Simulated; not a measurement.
**Energy profile**

The step: C₃H₄ (C#CC) + SiH₃ → C₃H₇Si ([CH3][C][CH][SiH3]); bonds formed: C1–Si4 (atoms numbered as in the saddle structure below).

C1  (0.292, -1.261, 0.810)
C2  (0.961, -0.633, 0.016)
C3  (1.621, 0.236, -0.932)
Si4  (-1.863, 0.270, 0.712)
H5  (-0.045, -1.993, 1.506)
H6  (1.260, 1.263, -0.826)
H7  (2.702, 0.239, -0.772)
H8  (1.429, -0.091, -1.956)
H9  (-2.131, -0.085, -0.708)
H10  (-1.052, 1.517, 0.765)
H11  (-3.175, 0.538, 1.385)
(Å)

Electronic energies by CCSD(T) at an estimated basis limit (MP2 extrapolated from triple and quadruple zeta, plus CCSD(T) − MP2 in triple zeta), on PBE0-D4/def2-TZVP structures; C$_{3}$H$_{7}$Si, doublet; no counterpoise correction; spin–orbit coupling, which lowers free halogen atoms and radicals such as OH and SH, is left out. Program: an electronic-structure code. Basis: def2-TZVPP and def2-QZVPP. Cores are frozen in the correlated methods; orbitals are unrestricted. Extrapolation: Hartree–Fock as exp(−7.88 √X), correlation as X^−2.97.

(1) Give the profile in kcal/mol, counted from the separated reactants. (To be estimated.)

The T1 diagnostic stays at or below 0.028. ⟨S²⟩ of the unrestricted Hartree–Fock references: 0.75 to 0.91 (a pure state has 0.75). The unrestricted reference is spin-contaminated, which hurts MP2 most.

## Answers

(1) The calculation gives:
```json
{"point": "separated: C$_{3}$H$_{4}$ (linked as [CH][C][CH3]; C1, C2, C3, H5, H6, H7, H8; singlet) + SiH$_{3}$ (Si4, H9, H10, H11; doublet)", "kcal/mol": "0.00"}
{"point": "start structure", "kcal/mol": "-1.70"}
{"point": "saddle", "kcal/mol": "2.52"}
{"point": "end structure", "kcal/mol": "-26.06"}
```

Radical steps of this kind take place in plasma deposition and etching.

For scale, one of the runs: CCSD(T)/def2-TZVPP, 233 basis functions, launched by `dft run in.yaml --threads 8 --pin off --events-out ev --progress --plain --max-ram 19148MiB`. Time: 97 s of wall clock on 8 CPU threads of a Oxide Virtual Turin-like; the host was shared. Peak host memory: 11 GiB.
